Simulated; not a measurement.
The numbers below are computed, except where a source is named.
Neutral californium, 98 electrons, occupied as [Rn] 5f9.5 6d0.5 7s2 (fractional occupations, a model configuration). Level of theory: Dirac Kohn-Sham, BLYP, spin-unpolarised, spherical densities, point nucleus; open shells are shared between the two j in proportion to 2j + 1 (a radial shooting solver on a logarithmic mesh with Libxc functionals).

Normalised radial functions P(r) = r R(r) (large component), r in bohr:

```
   r/bohr * 6p3/2, o 6d3/2 (the largest magnitude, 0.89, reaches the edge; | marks zero, & curves that meet)
0.0006014                             &
0.0008349                             &
  0.00115                             &
 0.001596                             &
 0.002198                             &
 0.003051                             &
 0.004202                             o*
 0.005833                             o*
 0.008033                             o *
  0.01115                             o *
  0.01536                             o   *
  0.02132                             |o   *
  0.02936                             |o   *
  0.04075                             | o *
  0.05612                             *  o
  0.07791                        *    |  o
   0.1073                      *      | o
   0.1489                           *o|
   0.2051                         o   |      *
   0.2847                         o   |        *
   0.3921                          *  |o
   0.5443               *             |      o
   0.7496                        *    |    o
    1.041                         o   |               *
    1.433                o            |                          *
    1.989            o                |                     *
     2.74            o                |          *
    3.803                o            |  *
    5.237                     o       |*
     7.27                         o   *
    10.01                           o *
     13.9                             &
```

6p3/2: eigenvalue -22.484 eV, 4 radial nodes at r = 0.0576, 0.161, 0.365, 0.816 bohr, <r> = 1.73 bohr, 90 % of the charge inside 2.52 bohr. 6d3/2: eigenvalue -1.542 eV, 3 radial nodes at r = 0.139, 0.367, 0.924 bohr, <r> = 3.29 bohr, 90 % of the charge inside 5.46 bohr.

The calculation behind this took 0.27 s (wall time) on one thread (processor not recorded).
